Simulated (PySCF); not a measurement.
Compound: C4H9PSe.
Cartesian coordinates in Å at the PBE0-D3(BJ)/def2-SVP level; atoms count from 1:
```xyz
15
C4H9PSe angstrom
C      2.8648    0.0845   -0.2509
C      1.6634   -0.0104   -0.8187
P      0.1922    0.7262   -0.0567
Se     0.4988    1.7856    1.7256
C     -1.0022   -0.6632    0.0363
C     -2.3745   -0.2386    0.5295
H      3.7491   -0.3712   -0.7062
H      2.9855    0.6311    0.6925
H      1.5114   -0.5462   -1.7642
H     -0.3449    1.4952   -1.1319
H     -0.5371   -1.3930    0.7192
H     -1.0459   -1.1260   -0.9649
H     -2.8514    0.4729   -0.1624
H     -3.0374   -1.1113    0.6251
H     -2.2964    0.2485    1.5129
```

Computed with PySCF at PBE0/pcSseg-1, non-relativistic, on one gas-phase PBE0-D3(BJ)/def2-SVP geometry that isn't relaxed in the solvent. The solvent is an IEF-PCM continuum (van der Waals radii × 1.2). The model holds no explicit solvent molecules, cavitation or dispersion. Spin–orbit coupling is left out although an atom past zinc is present.

| run | E − E(gas) (kJ/mol) | HOMO (eV) | HOMO–LUMO gap (eV) | dipole (D) |
| --- | --- | --- | --- | --- |
| gas | 0.00 | -6.09 | 5.18 | 4.34 |
| P | -12.27 | -6.22 | 5.41 | 5.10 |
| Q | -33.55 | -6.50 | 5.80 | 6.54 |

Q: The runs were made in cyclohexane and water. Which run belongs to which solvent?

A: P = cyclohexane, Q = water. The dielectric constants are 2.017 (cyclohexane), 78.36 (water), and the energy falls further as ε rises. In this model the ground state sees the solvent through ε alone.

Q: How constant is the ratio of the lowering to (ε − 1)/(2ε + 1)?

A: 
```tsv
solvent	(ε − 1)/(2ε + 1)	E − E(gas) (kJ/mol)	ratio (kJ/mol)	polarisation term (kJ/mol)
cyclohexane	0.202	-12.27	-60.7	-13.61
water	0.490	-33.55	-68.4	-44.63
```

The ratio changes by +12.6 % in size from cyclohexane to water. The polarisation term is half the interaction of the solute with the induced surface charges.

Time and hardware: 3 timed runs behind this (PBE0/pcSseg-1 NMR shielding; inputs of 15 atoms) took 30 to 41 s of wall time each, on one thread of AMD EPYC 7R43. The hosts were shared, so the times are rough.
